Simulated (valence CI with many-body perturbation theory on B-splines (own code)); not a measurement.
Hyperfine factors and g values of Cm XV

Calculated by configuration interaction combined with many-body perturbation theory (CI+MBPT): four valence electrons over a frozen Dirac-Fock core [Xe] 4f14 5d10, radial functions for each j: 8 s, 8 p, 9 d, 9 f, 6 g, 3 h, 2 i, with the one-electron correlation potential Σ1, the two-electron term Σ2, the three-electron term Σ3, Breit, model QED; selected CI, second order for the rest, scaled by the run's own slope (own B-spline code, finite nucleus).

No measured levels were compared; by estimate terms of the open shell hold to a few per cent of their energy, and close levels can change places; configurations with another count of f electrons can be misplaced by thousands of cm⁻¹. Core correlation moves these levels by up to 30000 cm⁻¹, and in measured spectra 5 to 20 % of such shifts remained as error; rates that hang on mixing are uncertain with them.

A/g_I is the dipole constant over the nuclear g factor μ/I (μ in nuclear magnetons, uniformly magnetised nucleus), B/Q the quadrupole constant per barn. Both hold the static response of the core; the bare values leave it out. Large factors of s and p1/2 electrons are usually good to 5 to 10 %; those of open d and f shells near neutrality can be off by tens of per cent, and small factors of p3/2, d and f electrons come from cancelling terms and can be off by a factor of two or in sign, in half-filled shells by more. B is blank for J = 1/2, where it vanishes, and for nearly pure S terms. Energies count from the lowest level. Levels with J = 0 are left out.

Levels are named by their leading jj configuration (3d3/2^4 stands for four electrons in 3d with j = 3/2), which in mixed levels can hold well under half, so a name can repeat and another be missing. Letters in brackets count levels of one name in rising energy.

| Level | E (eV) | g | A/g_I (MHz) | A/g_I bare | B/Q (MHz/b) | B/Q bare |
| --- | --- | --- | --- | --- | --- | --- |
| (5f5/2 6s^2 6p1/2) J=3 | 5.971 | 0.829 | 24300 | 23100 | 1410 | 791 |
| (5f5/2 6s^2 6p1/2) J=2 | 6.972 | 0.867 | -20700 | -19100 | 428 | 82.2 |
| (5f7/2 6s^2 6p1/2) J=3 | 8.467 | 1.188 | -16200 | -14800 | 637 | -101 |
| (5f7/2 6s^2 6p1/2) J=4 | 8.757 | 1.089 | 17700 | 17000 | -65.2 | -802 |
| (5f5/2^2 6s^2) J=4 | 14.083 | 0.825 | 1320 | 1420 | 2370 | 1730 |
| (5f5/2^2 6s^2) J=2 | 15.166 | 0.731 | 1400 | 1170 | -774 | -554 |
| (5f5/2 5f7/2 6s^2) J=5 | 15.810 | 1.032 | 989 | 1280 | 2870 | 1950 |
| (5f5/2 5f7/2 6s^2) J=3 | 16.519 | 1.082 | 883 | 1190 | -646 | -519 |
| (5f5/2 5f7/2 6s^2) J=4 | 16.619 | 1.092 | 1170 | 1580 | 325 | 95.5 |
| (5f7/2^2 6s^2) J=6 | 17.219 | 1.147 | 850 | 1330 | 3680 | 2410 |
| (5f5/2 5f7/2 6s^2) J=2 | 18.001 | 1.130 | 3130 | 3250 | -362 | -112 |
| (5f7/2^2 6s^2) J=4 | 18.469 | 1.131 | 892 | 1200 | -403 | -297 |
| (5f5/2 5f7/2 6s^2) J=1 | 18.632 | 1.500 | -4270 | -3760 | 2560 | 2140 |
| (5f5/2 5f7/2 6s^2) J=6 | 19.355 | 1.018 | 1010 | 1160 | 5860 | 4090 |
| (5f7/2^2 6s^2) J=2 | 20.397 | 1.310 | 846 | 1650 | -1770 | -1120 |
| (6s^2 6p1/2 6p3/2) J=1 | 20.744 | 1.500 | -21500 | -20900 | 8360 | 7520 |
| (6s^2 6p1/2 6p3/2) J=2 | 21.699 | 1.161 | 37300 | 34700 | 14100 | 12700 |
| (5f5/2 6s^2 6p3/2) J=3 | 27.176 | 0.973 | 3070 | 2860 | -2100 | -2160 |
| (5f5/2 6s^2 6p3/2) J=2 | 28.245 | 0.940 | 2010 | 2020 | -10900 | -10000 |
| (5f5/2 6s^2 6p3/2) J=4 | 28.302 | 1.111 | 3190 | 3090 | 14600 | 12700 |
| (5f5/2 6s^2 6p3/2) J=1 | 28.922 | 0.497 | -3510 | -2330 | 2690 | 2300 |
| (5f7/2 6s^2 6p3/2) J=3 | 29.713 | 1.173 | 798 | 1150 | -12200 | -11500 |
| (5f7/2 6s^2 6p3/2) J=5 | 29.846 | 1.199 | 2870 | 2770 | 22600 | 19700 |
| (5f7/2 6s^2 6p3/2) J=4 | 30.293 | 1.095 | 2680 | 2570 | 5040 | 4000 |
| (5f7/2 6s^2 6p3/2) J=2 | 31.793 | 1.047 | -1610 | -686 | 6350 | 5270 |
| (5f5/2 6s 6p1/2^2) J=2 | 32.165 | 0.616 | -67600 | -63100 | -714 | -1020 |
| (5f5/2 6s 6p1/2^2) J=3 | 32.696 | 1.095 | 61600 | 58000 | -645 | -1050 |
| (5f7/2 6s 6p1/2^2) J=4 | 34.658 | 1.278 | 52800 | 49900 | -1480 | -2100 |
| (5f7/2 6s 6p1/2^2) J=3 | 35.910 | 0.989 | -41900 | -38800 | -1600 | -2090 |
| (5f5/2^2 6s 6p1/2) J=4 [a] | 36.630 | 0.700 | -21600 | -20200 | 2910 | 2240 |
| (5f5/2^2 6s 6p1/2) J=2 [a] | 38.004 | 0.554 | -30600 | -29100 | 251 | 382 |
| (5f5/2^2 6s 6p1/2) J=5 | 38.213 | 0.957 | 28800 | 27200 | -1370 | -1750 |
| (5f5/2 5f7/2 6s 6p1/2) J=3 [a] | 39.131 | 1.012 | 17100 | 16300 | -2080 | -1830 |
| (5f5/2^2 6s 6p1/2) J=3 [a] | 39.298 | 0.665 | -63300 | -59500 | -2210 | -2390 |
| (5f5/2 5f7/2 6s 6p1/2) J=4 [a] | 39.484 | 1.018 | 4310 | 4410 | 849 | 431 |
| (5f5/2 5f7/2 6s 6p1/2) J=5 [a] | 39.565 | 1.100 | 30000 | 28600 | -927 | -1340 |
| (5f5/2^2 6s 6p1/2) J=4 [b] | 39.735 | 1.106 | 24400 | 23400 | 2310 | 1900 |

Timing: the run behind this took 7.3 min of wall time on one thread of Intel Xeon at 2.3 GHz. The host was shared, so the time is rough.
